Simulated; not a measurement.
Starting geometry of a relaxation: NbN, multiplicity 1.

```xyz
2

Nb    -0.0071    -0.0148    -1.1571
N      0.0071     0.0148     1.1571
```
Charge 0, spin multiplicity 1.

Calculation: PBE/def2-TZVP with def2 ECPs, unrestricted.

After 7 energy evaluations the energy has fallen by 92.5 kcal/mol and the intended bonds are there. The end point (C∞v): minimum.

Final geometry:
```xyz
2

Nb    -0.0051    -0.0107    -0.8337
N      0.0051     0.0107     0.8337
```

At this level the state lies 5.75 kcal/mol above the end found at multiplicity 3. With <S²> = 0.99, this M_S = 0 solution mixes singlet and triplet and is not a pure singlet. Spin–orbit coupling is left out, which matters for heavy atoms. Bonds are judged by distance (1.2 times the sum of covalent radii, 1.32 for bridging hydrogen, 1.5 where pieces are held stiffly; atoms across a flat four-ring of two O, N, S or halogen bridges, and doubly bridged s-block atoms, are not joined).
